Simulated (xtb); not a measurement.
C₄H₁₄Ga₂, singlet, at the geometry of the source list (GFN-xTB shapes and energies of metal compounds can be far from the true ones); GFN0-xTB with ALPB(ch2cl2) (xtb).

Input for xtb:
```
$ xtb mol.xyz --gfn 0 --alpb ch2cl2 --json

# file mol.xyz
20

Ga     1.40220000     0.01000000     0.01130000
Ga    -1.41560000     0.01510000    -0.01860000
H     -0.01080000     1.25940000    -0.00460000
C      2.17890000    -0.00330000     1.88790000
H      2.08550000    -0.99680000     2.33800000
H      1.64900000     0.71030000     2.52730000
H      3.23910000     0.26650000     1.88230000
C      2.18010000    -0.00110000    -1.85930000
H      2.59870000    -0.98350000    -2.10350000
H      2.97740000     0.74120000    -1.97210000
H      1.39360000     0.22480000    -2.58700000
H     -0.01060000    -1.22040000    -0.02160000
C     -2.15770000    -0.00350000     1.86600000
H     -2.73730000    -0.91130000     2.06010000
H     -2.80870000     0.85650000     2.05360000
H     -1.32680000     0.03160000     2.57830000
C     -2.19940000     0.00450000    -1.88880000
H     -2.39890000    -1.02090000    -2.21870000
H     -1.49800000     0.45930000    -2.59630000
H     -3.14070000     0.56170000    -1.93430000
```

The log (banner, timings and long lists left out):

```
   ID    Z sym.   atoms
    1   31 Ga     1, 2
    2    1 H      3, 5-7, 9-12, 14-16, 18-20
    3    6 C      4, 8, 13, 17

           -------------------------------------------------
          |                Calculation Setup                |
           -------------------------------------------------

molecular fragmentation (1/2 indicates fragments):
11111111111111112222
# atoms in fragment 1/2:    16     4
 fragment masses (1/2) :      186.57       15.03
CMA distance (Bohr)    :   6.053
constraining FC (au)   :  0.0500

           -------------------------------------------------
          |                 G F N 0 - x T B                 |
           -------------------------------------------------

      * Solvation model:               ALPB
        Solvent                        ch2cl2
        Parameter file                 internal GFN-FF/ALPB
        Dielectric constant                8.9300E+00
        Reference state                gsolv [1 M gas/solution]
        Free energy shift                  3.5387E-03 Eh       2.2205E+00 kcal/mol
        Temperature                        2.9815E+02 K
        Density                            1.3300E+00 kg/L
        Solvent mass                       8.4930E+01 g/mol
        Interaction kernel             P16
        Born radius scaling (c1)           1.6950E+00
        Born radii integrator          GBOBC
        Born offset                        0.0000E+00 a0       0.0000E+00 AA
        H-bond correction              false
        Ion screening                  false
        Surface tension                    1.0000E-05 Eh       1.5569E+01 dyn/cm
        Grid points                               230 per atom

          ...................................................
          :                      SETUP                      :
          :.................................................:
          :  # basis functions                  64          :
          :  # atomic orbitals                  62          :
          :  # shells                           42          :
          :  # electrons                        36          :
          :  electronic temp.          300.0000000     K    :
          :  accuracy                    1.0000000          :
          :  -> integral cutoff          0.2500000E+02      :
          :  -> integral neglect         0.1000000E-07      :
          ...................................................

         :::::::::::::::::::::::::::::::::::::::::::::::::::::
         ::                     SUMMARY                     ::
         :::::::::::::::::::::::::::::::::::::::::::::::::::::
         :: total energy             -18.715216474765 Eh    ::
         :: total w/o Gsasa/hb       -18.700462241634 Eh    ::
         :: gradient norm              0.035855317446 Eh/a0 ::
         :: HOMO-LUMO gap              3.966641461916 eV    ::
         ::.................................................::
         :: H0 energy                -18.850608557886 Eh    ::
         :: repulsion energy           0.233004018883 Eh    ::
         :: electrostat energy        -0.091779107882 Eh    ::
         :: -> Gsolv                   0.000000000000 Eh    ::
         ::    -> Gsasa               -0.018292886253 Eh    ::
         ::    -> Gshift               0.003538653122 Eh    ::
         :: dispersion energy         -0.005832827879 Eh    ::
         :: short-range corr.          0.000000000000 Eh    ::
         :: add. restraining           0.000000000000 Eh    ::
         :: total charge              -0.000000000000 e     ::
         :::::::::::::::::::::::::::::::::::::::::::::::::::::

           -------------------------------------------------
          |                Property Printout                |
           -------------------------------------------------

    * Orbital Energies and Occupations

         #    Occupation            Energy/Eh            Energy/eV
[...]
       ...                                ...                  ...
        62                          6.0722078             165.2332
      -------------------------------------------------------------
                  HL-Gap            0.1457714 Eh            3.9666 eV
             Fermi-level            0.0000000 Eh            0.0000 eV

     #   Z          covCN         q      C6AA      α(0)
     1  31 Ga       3.508     0.470   241.438    34.027
     2  31 Ga       3.533     0.470   241.440    34.027
     3   1 H        1.080    -0.083     4.966     3.480
     4   6 C        3.626    -0.555    38.317     9.012
     5   1 H        0.924     0.120     1.616     1.988
     6   1 H        0.924     0.118     1.629     1.996
     7   1 H        0.924     0.124     1.585     1.969
     8   6 C        3.627    -0.554    38.249     9.003
     9   1 H        0.924     0.121     1.607     1.983
    10   1 H        0.924     0.122     1.598     1.977
    11   1 H        0.924     0.117     1.640     2.003
    12   1 H        1.117    -0.081     4.910     3.460
    13   6 C        3.627    -0.555    38.285     9.007
    14   1 H        0.924     0.122     1.599     1.978
    15   1 H        0.924     0.122     1.600     1.978
    16   1 H        0.924     0.117     1.634     1.999
    17   6 C        3.627    -0.554    38.259     9.005
    18   1 H        0.924     0.120     1.613     1.986
    19   1 H        0.924     0.117     1.639     2.002
    20   1 H        0.924     0.123     1.593     1.974

 Mol. C6AA /au·bohr⁶  :       5561.256652
 Mol. C8AA /au·bohr⁸  :     275060.585656
 Mol. α(0) /au        :        134.851698

Wiberg/Mayer (AO) data.
largest (>0.10) Wiberg bond orders for each atom

 ---------------------------------------------------------------------------
     #   Z sym  total        # sym  WBO       # sym  WBO       # sym  WBO
 ---------------------------------------------------------------------------
     1  31 Ga   2.814 --     4 C    0.796     8 C    0.794    12 H    0.415
                             3 H    0.411     2 Ga   0.211
     2  31 Ga   2.825 --    17 C    0.797    13 C    0.794     3 H    0.419
                            12 H    0.418     1 Ga   0.211
     3   1 H    0.859 --     2 Ga   0.419     1 Ga   0.411
     4   6 C    3.759 --     7 H    0.955     5 H    0.952     6 H    0.951
                             1 Ga   0.796
     5   1 H    0.985 --     4 C    0.952
     6   1 H    0.985 --     4 C    0.951
     7   1 H    0.985 --     4 C    0.955
     8   6 C    3.755 --    10 H    0.954     9 H    0.952    11 H    0.949
                             1 Ga   0.794
     9   1 H    0.985 --     8 C    0.952
    10   1 H    0.985 --     8 C    0.954
    11   1 H    0.984 --     8 C    0.949
    12   1 H    0.862 --     2 Ga   0.418     1 Ga   0.415
    13   6 C    3.754 --    15 H    0.954    14 H    0.953    16 H    0.949
                             2 Ga   0.794
    14   1 H    0.985 --    13 C    0.953
    15   1 H    0.985 --    13 C    0.954
    16   1 H    0.984 --    13 C    0.949
    17   6 C    3.758 --    20 H    0.955    18 H    0.952    19 H    0.950
                             2 Ga   0.797
    18   1 H    0.985 --    17 C    0.952
    19   1 H    0.985 --    17 C    0.950
    20   1 H    0.985 --    17 C    0.955
 ---------------------------------------------------------------------------

Topologies differ in total number of bonds
Writing topology from bond orders to xtbtopo.mol

 dipole moment from electron density (au)
     X       Y       Z
   0.0051   0.0055   0.0037  total (Debye):    0.021

           -------------------------------------------------
          | TOTAL ENERGY              -18.715216474765 Eh   |
          | GRADIENT NORM               0.035855317446 Eh/α |
          | HOMO-LUMO GAP               3.966641461916 eV   |
           -------------------------------------------------

normal termination of xtb
```
